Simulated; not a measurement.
Reactions of GeH6OSi, SMILES `[SiH3][O][GeH3]`.

Program: an electronic-structure code. Geometries: PBE0-D4/def2-TZVP. ΔE: electronic, gas phase. CBS: MP2 limit from def2 TZ/QZ plus the TZ coupled-cluster correction, frozen cores. This one scheme is used for every species. Elements past krypton have def2 core potentials. For Ge, Sn outer-core shells are correlated without core-valence functions, which leaves a few kJ/mol of doubt a bond. Scalar relativity is left out up to krypton. Each species was taken in one conformer, which may not be the lowest.

**Question.** Order these by ΔE at CCSD(T)/CBS, lowest first. (An estimate is asked.)
A. `[SiH3][O][GeH3]` + `CC(O)=S` → `CC(=S)[O][GeH3]` + silanol
B. `[SiH3][O][GeH3]` + `CN1C=C1` → `[GeH3][CH2]N1C=C1` + silanol
C. `[SiH3][O][GeH3]` + `F[SiH](F)S` → `F[SiH](F)[S][GeH3]` + silanol
D. `[SiH3][O][GeH3]` + `C=CCF` → `C=C([SiH3])CF` + `[OH][GeH3]`
E. `[SiH3][O][GeH3]` + `BC` → `B[CH2][GeH3]` + silanol
F. `[SiH3][O][GeH3]` + `[OH][SnH]([F])[F]` → `[F][SnH]([F])[O][SiH3]` + `[OH][GeH3]`

**Answer.** C (-0.19 eV), F (+0.02 eV), E (+0.29 eV), A (+0.39 eV), B (+0.53 eV), D (+1.06 eV).

Largest T1 diagnostic: 0.017, for `CC(O)=S`.

Wall-clock times of runs on species here (6 to 12 atoms): PBE0-D4/def2-TZVP relaxation (15 runs), 2.2 s to 2.3 min each; PBE0-D4/def2-TZVP vibrational analysis (12 runs), 11 s to 4.2 min each. They ran on 2 to 4 threads of various AMD EPYC, Arm Neoverse and Intel Xeon processors (where recorded). Some hosts were shared, so the times are rough. The program was a development build.
